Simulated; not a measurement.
Reaction (silylene formation by 1,1-elimination): `CN[SiH]([SiH3])Cl` → `CN[SiH3]` + `[SiH]Cl`

Isolated molecules relaxed with PBE0-D4/def2-TZVP; ΔE leaves out vibrations. CCSD(T)/CBS adds triple-zeta CCSD(T) − MP2 to the extrapolated MP2 energy (def2 sets, frozen cores). This one scheme is used for every species. Each species was taken in one conformer, which may not be the lowest.

| species | CCSD(T)/CBS(def2) energy (Eh) |
| --- | --- |
| `CN[SiH]([SiH3])Cl` | -1135.57158 |
| `CN[SiH3]` | -386.04948 |
| `[SiH]Cl` | -749.43948 |

Problem. Work out ΔE.

Solution. ΔE = (-386.04948) + (-749.43948) − (-1135.57158) = 0.08262 Eh = +216.9 kJ/mol.

Largest T1 diagnostic among the species: 0.013.

In def2-TZVPP, CCSD(T) changes the Hartree–Fock value by +21.6 kJ/mol (the triples alone add +4.5 kJ/mol) and MP2 changes it by +35.0 kJ/mol. From PBE to PBE0 (25 % exact exchange), in def2-TZVPP and without D4, ΔE moves by +10.0 kJ/mol.

Wall-clock times of runs on species here: PBE0-D4/def2-TZVP vibrational analysis (3 runs), 11 s to 6.6 min each. They ran on 2 to 4 threads (processor not recorded). Development build of the program.
